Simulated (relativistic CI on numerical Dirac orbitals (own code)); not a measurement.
Radial parameters of Rf30+

Calculated at this level of theory: Dirac-Coulomb-Breit CI, separate exchange-only KLI orbitals for each configuration, a model potential for QED, unscaled Slater integrals (own radial code, finite nucleus).

Slater integrals F^k, G^k are unscaled and averaged over j, outside the closed core [Kr] 4d10 4f14; ζ comes from projecting the Hamiltonian with its Breit term on Σ l·s of the shell.

- 5s2 5p6 5d6: F^2(5d,5d) = 170560, F^4(5d,5d) = 118120, ζ(5d) = 76952 cm⁻¹; <r>(5d) = 0.6098, <r^2>(5d) = 0.4181 (bohr units).
- 5s2 5p6 5d5 5f: F^2(5d,5d) = 170600, F^4(5d,5d) = 118140, ζ(5d) = 77161, F^2(5d,5f) = 161470, F^4(5d,5f) = 110570, G^1(5d,5f) = 199700, G^3(5d,5f) = 128660, G^5(5d,5f) = 94266, ζ(5f) = 13114 cm⁻¹; <r>(5d) = 0.6095, <r^2>(5d) = 0.4178, <r>(5f) = 0.6552, <r^2>(5f) = 0.4866 (bohr units).
- 5s2 5p5 5d7: ζ(5p) = 775350, F^2(5d,5d) = 170640, F^4(5d,5d) = 118170, F^2(5p,5d) = 176040, G^1(5p,5d) = 216900, G^3(5p,5d) = 138810, ζ(5d) = 77257 cm⁻¹; <r>(5p) = 0.5568, <r^2>(5p) = 0.3478, <r>(5d) = 0.6094, <r^2>(5d) = 0.4176 (bohr units).

(1) Give the Racah parameters of the d shell in 5s2 5p6 5d6.

Averages of the first 10 configurations, taken without configuration mixing, which lowers the lowest level and can move excited configurations by several eV; other configurations of the list can lie among them:

```tsv
Configuration	Parity	States	Average energy above the lowest level (eV)
5s2 5p6 5d6	even	210	41.7
5s2 5p6 5d5 5f	odd	3528	228.2
5s2 5p5 5d7	odd	720	251.3
5s2 5p4 5d8	even	675	463.5
5s2 5p6 5d5 6s	even	504	248.3
5s2 5p6 5d5 5g	even	4536	401.2
5s 5p6 5d7	even	240	446.0
5s2 5p6 5d5 6p	odd	1512	330.2
5s2 5p6 5d4 5f 6s	odd	5880	436.2
5s2 5p6 5d4 6s2	even	210	458.9
```

Answers

(1) B = F²/49 − 5F⁴/441 = 2142 cm⁻¹ and C = 35F⁴/441 = 9375 cm⁻¹.

Cost: the run behind this took 2.8 s on one thread (processor not recorded).
